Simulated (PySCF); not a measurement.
An unknown gives this computed stick spectrum. The calculation used PySCF 2.14.0, density-fitted response routines, TDDFT PBE0/def2-SVPD, vertical, gas phase, core orbitals frozen in the response. Geometries: GFN2-xTB, one conformer each.

```csv
state,E (eV),f
S1,6.01,0.0021
S2,6.23,0.028
S3,6.52,0.011
S4,6.65,0.062
S5,6.74,0.014
S6,7.16,0.0003
S7,7.20,0.013
S8,7.24,0.041
```

Task: Which candidate is it? All have the formula C5H10OSi.
A. `[Si@@]1(O)(CC=C1C)C`
B. `C=CO/C([SiH3])=C/C`
C. `C=CCO[C@@H]1C[SiH2]1`

Result: A. Its S1, at 6.01 eV, is the highest among the candidates; the nearest of the others has S1 at 5.41 eV. S1 is HOMO-1→LUMO (82%), HOMO-1→LUMO+1 (9%). Löwdin shares by element: HOMO carbon 81% or more (atoms not listed hold the other 19%); LUMO carbon 41% or more, oxygen 15%, silicon 14% (atoms not listed hold the other 30%). At the same level the other candidates give, for their lowest levels:
- `C=CCO[C@@H]1C[SiH2]1`: 5.34 eV (f 0.003); 5.75 eV (f 0.160); 5.98 eV (f 0.002); 6.29 eV (f 0.063); 6.37 eV (f 0.044); T1 4.44 eV; HOMO -6.40, LUMO 0.01 eV
- `C=CO/C([SiH3])=C/C`: 5.41 eV (f 0.231); 6.00 eV (f 0.017); 6.16 eV (f 0.019); 6.27 eV (f 0.033); 6.38 eV (f 0.017); T1 3.77 eV; HOMO -6.42, LUMO -0.25 eV

Conformer computed: `[CH3:1][C:2]1=[CH:3][CH2:4][Si@:5]1([CH3:6])[OH:7]`: H–O7–Si5–C4 -43°.
Triplets come from the Tamm–Dancoff approximation.

Run times: 3 timed runs behind this (TDDFT PBE0/def2-SVPD; inputs of 17 atoms) needed 41 to 85 s of wall time each, on one thread of Arm Neoverse N1 or Arm Neoverse V1 (where recorded). Some hosts were shared, so the times are rough.
